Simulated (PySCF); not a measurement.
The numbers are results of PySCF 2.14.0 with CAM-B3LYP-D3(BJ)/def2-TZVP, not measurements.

```python
import json, numpy as np
from pyscf import gto, dft
from fastk import lowrank_exchange
atoms = """
O      1.208558    -0.381287    -0.003344
Ga    -0.549218    -0.071974    -0.000900
H      1.765955     0.400017     0.004560
H     -1.016932     1.413709     0.014018
H     -1.408365    -1.360466    -0.014333
"""
def scf(charge, spin, dm0=None):
    mol = gto.M(atom=atoms, basis='def2-tzvp', ecp={}, charge=charge, spin=spin, verbose=4, max_memory=3780)
    mf = dft.KS(mol, xc='cam-b3lyp').density_fit(auxbasis="def2-universal-jkfit")
    mf.disp = 'd3bj'
    mf.grids.level = 3
    mf.conv_tol = 1e-8
    mf.max_cycle = 60
    mf.kernel(dm0)
    if not mf.converged:
        mf = mf.newton().run(mf.mo_coeff, mf.mo_occ).undo_soscf()
    return mf
mf = scf(0, 0)
lowrank_exchange(mf)  # same exchange matrices as the stock routine, built faster for response steps
e, occ = np.ravel(mf.mo_energy), np.ravel(mf.mo_occ)
ev = 27.211386245988
occupied, empty = np.sort(e[occ > 0]) * ev, np.sort(e[occ == 0]) * ev
print("highest occupied levels (eV):", np.round(occupied[-6:], 3))
print("lowest empty levels (eV):", np.round(empty[:6], 3))
res = dict(converged=bool(mf.converged), energy=mf.e_tot, dispersion=float(mf.get_dispersion()) if mf.do_disp() else 0.0, nlc=bool(mf.do_nlc()), nao=mf.mol.nao, cycles=mf.cycles,
           occupied=occupied[-8:].tolist(), empty=empty[:8].tolist(), dipole=mf.dip_moment().tolist(), s2=float(mf.spin_square()[0]),
           mulliken=mf.mulliken_pop(verbose=3)[1].tolist(), meta_lowdin=mf.mulliken_meta(verbose=3)[1].tolist())
mf.grids = dft.gen_grid.Grids(mf.mol).set(level=1).build()  # coarser grid for the response steps
for singlet, n in ((True, 6), (False, 3)):
    td = mf.TDA(); td.singlet = singlet; td.nstates = n; td.conv_tol = 1e-4; td.kernel(); td.analyze(verbose=3)
    res["singlets" if singlet else "triplets"] = dict(e=(td.e * ev).tolist(), converged=np.ravel(td.converged).tolist(), f=td.oscillator_strength().tolist() if singlet else None)
dm = mf.make_rdm1()
res["vertical"] = []
for charge, spin in [(1, 1)]:
    ion = scf(charge, spin, np.array([dm / 2, dm / 2]) if dm.ndim == 2 else dm.sum(0))
    res["vertical"].append(dict(charge=charge, spin=spin, energy=ion.e_tot, converged=bool(ion.converged), s2=float(ion.spin_square()[0]), homo=float(np.ravel(ion.mo_energy)[np.ravel(ion.mo_occ) > 0].max() * ev)))
json.dump(res, open("result.json", "w"))
```

Output (fastk is a local helper that only speeds up exchange builds; the second block of atomic charges is the meta-Löwdin one):

```
nuclear repulsion = 109.517024684244
number of shells = 39
number of NR pGTOs = 170
number of NR cGTOs = 97
basis = def2-tzvp
ecp = {}

******** <class 'pyscf.df.df_jk.DFRKS'> ********
method = DFRKS
initial guess = minao
damping factor = 0
level_shift factor = 0
DIIS = <class 'pyscf.scf.diis.CDIIS'>
diis_start_cycle = 1
diis_space = 8
diis_damp = 0
SCF conv_tol = 1e-08
SCF conv_tol_grad = None
SCF max_cycles = 60
direct_scf = False
XC library pyscf.dft.libxc version 7.1.2
    S. Lehtola, C. Steigemann, M. J. T. Oliveira, and M. A. L. Marques,  SoftwareX 7, 1–5 (2018)
XC functionals = cam-b3lyp
    T. Yanai, D. P. Tew, and N. C. Handy,  Chem. Phys. Lett. 393, 51 (2004)
radial grids:
    Treutler-Ahlrichs [JCP 102, 346 (1995); DOI:10.1063/1.469408] (M4) radial grids

becke partition: Becke, JCP 88, 2547 (1988); DOI:10.1063/1.454033
grids dens level: 3
symmetrized grids: False
small_rho_cutoff = 0
Initial guess from minao.
tot grids = 64416
******** <class 'pyscf.df.df.DF'> ********
auxbasis = def2-universal-jkfit
Create RSH-DF object <pyscf.df.df.DF object at 0xce0f14a1f90> for omega=0.33
******** <class 'pyscf.df.df.DF'> ********
auxbasis = auxmol.basis = def2-universal-jkfit
Calc dispersion correction with DFTD3.
Parameters: xc=cam-b3lyp, version=d3bj, atm=False
init E= -2001.39676995153
  HOMO = -0.329079309870551  LUMO = -0.0405233759139732  gap/eV = 7.85201
cycle= 1 E= -2001.86495102934  delta_E= -0.468  |g|= 1.07  |ddm|=  1.6
  HOMO = -0.199080022566432  LUMO = -0.0108163422283312  gap/eV = 5.12292
cycle= 2 E= -2001.56818207547  delta_E= 0.297  |g|= 1.71  |ddm|= 1.26
  HOMO = -0.366304994837693  LUMO = -0.0166255705584106  gap/eV = 9.51526
cycle= 3 E= -2002.01961765137  delta_E= -0.451  |g|= 0.16  |ddm|= 0.853
  HOMO = -0.362548002666682  LUMO = -0.0118432644678634  gap/eV = 9.54316
cycle= 4 E= -2002.02309819112  delta_E= -0.00348  |g|= 0.0706  |ddm|=  0.1
  HOMO = -0.365999500569665  LUMO = -0.011964711458603  gap/eV = 9.63378
cycle= 5 E= -2002.02359938941  delta_E= -0.000501  |g|= 0.00629  |ddm|= 0.0312
  HOMO = -0.365593689889319  LUMO = -0.0113783130569232  gap/eV = 9.63869
cycle= 6 E= -2002.02360933491  delta_E= -9.95e-06  |g|= 0.0014  |ddm|= 0.00583
  HOMO = -0.365644950877825  LUMO = -0.0114356095017527  gap/eV = 9.63853
cycle= 7 E= -2002.02361004261  delta_E= -7.08e-07  |g|= 0.000305  |ddm|= 0.00184
  HOMO = -0.365654974725778  LUMO = -0.0114442126382315  gap/eV = 9.63857
cycle= 8 E= -2002.02361008071  delta_E= -3.81e-08  |g|= 6.79e-05  |ddm|= 0.000384
  HOMO = -0.365648050430315  LUMO = -0.0114474961945632  gap/eV = 9.63829
cycle= 9 E= -2002.02361008372  delta_E= -3.01e-09  |g|= 1.08e-05  |ddm|= 0.000128
  HOMO = -0.3656474239305  LUMO = -0.0114463604504778  gap/eV = 9.63830
Extra cycle  E= -2002.0236100838  delta_E= -8.46e-11  |g|= 5.77e-06  |ddm|= 2.04e-05
converged SCF energy = -2002.0236100838
highest occupied levels (eV): [-24.529 -15.487 -13.184 -10.907 -10.42   -9.95 ]
lowest empty levels (eV): [-0.311  1.245  2.123  3.383  4.327  5.322]
Calc dispersion correction with DFTD3.
Parameters: xc=cam-b3lyp, version=d3bj, atm=False
Dipole moment(X, Y, Z, Debye): -0.50793,  1.44395,  0.01408
 ** Mulliken atomic charges  **
charge of    0O =     -0.55977
charge of    1Ga =      0.42324
charge of    2H =      0.30481
charge of    3H =     -0.09081
charge of    4H =     -0.07748
 ** Mulliken atomic charges  **
charge of    0O =     -0.71491
charge of    1Ga =      0.53832
charge of    2H =      0.33446
charge of    3H =     -0.08770
charge of    4H =     -0.07017
tot grids = 20016

******** <class 'pyscf.tdscf.rks.TDA'> for <class 'pyscf.df.df_jk.DFRKS'> ********
nstates = 6 singlet
deg_eia_thresh = 1.000e-03
wfnsym = None
conv_tol = 0.0001
eigh lindep = 1e-12
eigh level_shift = 0
eigh max_cycle = 100

Excitation energies (eV)
[5.85933731 6.82836708 6.95798907 7.65023063 7.84769367 8.74673047]

** Singlet excitation energies and oscillator strengths **
Excited State   1:      5.85934 eV    211.60 nm  f=0.0009
Excited State   2:      6.82837 eV    181.57 nm  f=0.0140
Excited State   3:      6.95799 eV    178.19 nm  f=0.0166
Excited State   4:      7.65023 eV    162.07 nm  f=0.0488
Excited State   5:      7.84769 eV    157.99 nm  f=0.0721
Excited State   6:      8.74673 eV    141.75 nm  f=0.1333

******** <class 'pyscf.tdscf.rks.TDA'> for <class 'pyscf.df.df_jk.DFRKS'> ********
nstates = 3 triplet
deg_eia_thresh = 1.000e-03
wfnsym = None
conv_tol = 0.0001
eigh lindep = 1e-12
eigh level_shift = 0
eigh max_cycle = 100

Excitation energies (eV)
[5.41185052 5.92302427 6.40195121]

** Triplet excitation energies and oscillator strengths **
Excited State   1:      5.41185 eV    229.10 nm  f=0.0000
Excited State   2:      5.92302 eV    209.33 nm  f=0.0000
Excited State   3:      6.40195 eV    193.67 nm  f=0.0000

nuclear repulsion = 109.517024684244
number of shells = 39
number of NR pGTOs = 170
number of NR cGTOs = 97
basis = def2-tzvp
ecp = {}

******** <class 'pyscf.df.df_jk.DFUKS'> ********
method = DFUKS
initial guess = minao
damping factor = 0
level_shift factor = 0
DIIS = <class 'pyscf.scf.diis.CDIIS'>
diis_start_cycle = 1
diis_space = 8
diis_damp = 0
SCF conv_tol = 1e-08
SCF conv_tol_grad = None
SCF max_cycles = 60
direct_scf = False
number electrons alpha = 21  beta = 20
XC library pyscf.dft.libxc version 7.1.2
    S. Lehtola, C. Steigemann, M. J. T. Oliveira, and M. A. L. Marques,  SoftwareX 7, 1–5 (2018)
XC functionals = cam-b3lyp
    T. Yanai, D. P. Tew, and N. C. Handy,  Chem. Phys. Lett. 393, 51 (2004)
radial grids:
    Treutler-Ahlrichs [JCP 102, 346 (1995); DOI:10.1063/1.469408] (M4) radial grids

becke partition: Becke, JCP 88, 2547 (1988); DOI:10.1063/1.454033
grids dens level: 3
symmetrized grids: False
small_rho_cutoff = 0
tot grids = 64416
******** <class 'pyscf.df.df.DF'> ********
auxbasis = def2-universal-jkfit
Create RSH-DF object <pyscf.df.df.DF object at 0xce0c7947110> for omega=0.33
******** <class 'pyscf.df.df.DF'> ********
auxbasis = auxmol.basis = def2-universal-jkfit
Calc dispersion correction with DFTD3.
Parameters: xc=cam-b3lyp, version=d3bj, atm=False
init E= -2002.0236100838
  alpha nocc = 21  HOMO = -0.365647129135305  LUMO = -0.0114468074415726
  beta  nocc = 20  HOMO = -0.382919239770871  LUMO = -0.365647129135305

WARN: HOMO -0.365647129135305 >= LUMO -0.365647129135305

cycle= 1 E= -2001.58430584189  delta_E= 0.439  |g|= 0.192  |ddm|= 0.443
  alpha nocc = 21  HOMO = -0.700921585620295  LUMO = -0.266203549774133
  beta  nocc = 20  HOMO = -0.676479180587317  LUMO = -0.511646850631109
  HOMO = -0.676479180587  LUMO = -0.511646850631  gap/eV = 4.48532
cycle= 2 E= -2001.59400335341  delta_E= -0.0097  |g|= 0.234  |ddm|= 0.304
  alpha nocc = 21  HOMO = -0.641099066898016  LUMO = -0.252724785610269
  beta  nocc = 20  HOMO = -0.634913538382278  LUMO = -0.480213477725059
  HOMO = -0.634913538382  LUMO = -0.480213477725  gap/eV = 4.20960
cycle= 3 E= -2001.6098466016  delta_E= -0.0158  |g|= 0.0699  |ddm|= 0.125
  alpha nocc = 21  HOMO = -0.656382352451415  LUMO = -0.240984754894463
  beta  nocc = 20  HOMO = -0.631778558840782  LUMO = -0.463204877643776
  HOMO = -0.631778558841  LUMO = -0.463204877644  gap/eV = 4.58712
cycle= 4 E= -2001.6119437557  delta_E= -0.0021  |g|= 0.0337  |ddm|= 0.055
  alpha nocc = 21  HOMO = -0.652393784815959  LUMO = -0.240914959217776
  beta  nocc = 20  HOMO = -0.627931576509879  LUMO = -0.459168649068751
  HOMO = -0.62793157651  LUMO = -0.459168649069  gap/eV = 4.59227
cycle= 5 E= -2001.61234644972  delta_E= -0.000403  |g|= 0.009  |ddm|= 0.0201
  alpha nocc = 21  HOMO = -0.652190769921107  LUMO = -0.241442652296307
  beta  nocc = 20  HOMO = -0.626212580137822  LUMO = -0.457135080455629
  HOMO = -0.626212580138  LUMO = -0.457135080456  gap/eV = 4.60083
cycle= 6 E= -2001.61245599222  delta_E= -0.00011  |g|= 0.00581  |ddm|= 0.0154
  alpha nocc = 21  HOMO = -0.654414556797378  LUMO = -0.241599588954244
  beta  nocc = 20  HOMO = -0.626301508577646  LUMO = -0.456603542268383
  HOMO = -0.626301508578  LUMO = -0.456603542268  gap/eV = 4.61772
cycle= 7 E= -2001.61250975483  delta_E= -5.38e-05  |g|= 0.00361  |ddm|= 0.0101
  alpha nocc = 21  HOMO = -0.656002986601786  LUMO = -0.241559494070451
  beta  nocc = 20  HOMO = -0.62626015786524  LUMO = -0.456542831016279
  HOMO = -0.626260157865  LUMO = -0.456542831016  gap/eV = 4.61824
cycle= 8 E= -2001.61253719117  delta_E= -2.74e-05  |g|= 0.0025  |ddm|= 0.00663
  alpha nocc = 21  HOMO = -0.658507360842003  LUMO = -0.241326162252747
  beta  nocc = 20  HOMO = -0.626239348643202  LUMO = -0.45635740096477
  HOMO = -0.626239348643  LUMO = -0.456357400965  gap/eV = 4.62272
cycle= 9 E= -2001.61257416369  delta_E= -3.7e-05  |g|= 0.00175  |ddm|= 0.0139
  alpha nocc = 21  HOMO = -0.660915650027102  LUMO = -0.241053744165086
  beta  nocc = 20  HOMO = -0.626180477068887  LUMO = -0.456263433463441
  HOMO = -0.626180477069  LUMO = -0.456263433463  gap/eV = 4.62368
cycle= 10 E= -2001.61258747459  delta_E= -1.33e-05  |g|= 0.000537  |ddm|= 0.012
  alpha nocc = 21  HOMO = -0.661406698343997  LUMO = -0.240967462840857
  beta  nocc = 20  HOMO = -0.626098048949537  LUMO = -0.456288063234602
  HOMO = -0.62609804895  LUMO = -0.456288063235  gap/eV = 4.62077
cycle= 11 E= -2001.61258810016  delta_E= -6.26e-07  |g|= 0.00013  |ddm|= 0.00237
  alpha nocc = 21  HOMO = -0.661462580722031  LUMO = -0.240950500566797
  beta  nocc = 20  HOMO = -0.626080849608848  LUMO = -0.456280940375088
  HOMO = -0.626080849609  LUMO = -0.456280940375  gap/eV = 4.62049
cycle= 12 E= -2001.61258814254  delta_E= -4.24e-08  |g|= 7.17e-05  |ddm|= 0.000364
  alpha nocc = 21  HOMO = -0.661493271881503  LUMO = -0.240953967222389
  beta  nocc = 20  HOMO = -0.626090614724752  LUMO = -0.456278727769984
  HOMO = -0.626090614725  LUMO = -0.45627872777  gap/eV = 4.62082
cycle= 13 E= -2001.61258815302  delta_E= -1.05e-08  |g|= 4.72e-05  |ddm|= 0.000154
  alpha nocc = 21  HOMO = -0.66154419760859  LUMO = -0.240946323363026
  beta  nocc = 20  HOMO = -0.626087233969631  LUMO = -0.456273850333304
  HOMO = -0.62608723397  LUMO = -0.456273850333  gap/eV = 4.62086
cycle= 14 E= -2001.61258815648  delta_E= -3.46e-09  |g|= 1.15e-05  |ddm|= 0.0002
  alpha nocc = 21  HOMO = -0.661540737472892  LUMO = -0.240946526144661
  beta  nocc = 20  HOMO = -0.626084528335221  LUMO = -0.456275358033281
  HOMO = -0.626084528335  LUMO = -0.456275358033  gap/eV = 4.62074
Extra cycle  E= -2001.61258815662  delta_E= -1.43e-10  |g|= 1.36e-05  |ddm|= 1.84e-05
converged SCF energy = -2001.61258815662  <S^2> = 0.76989294  2S+1 = 2.019795
```

Cost: about 50 core-seconds (a rough figure).
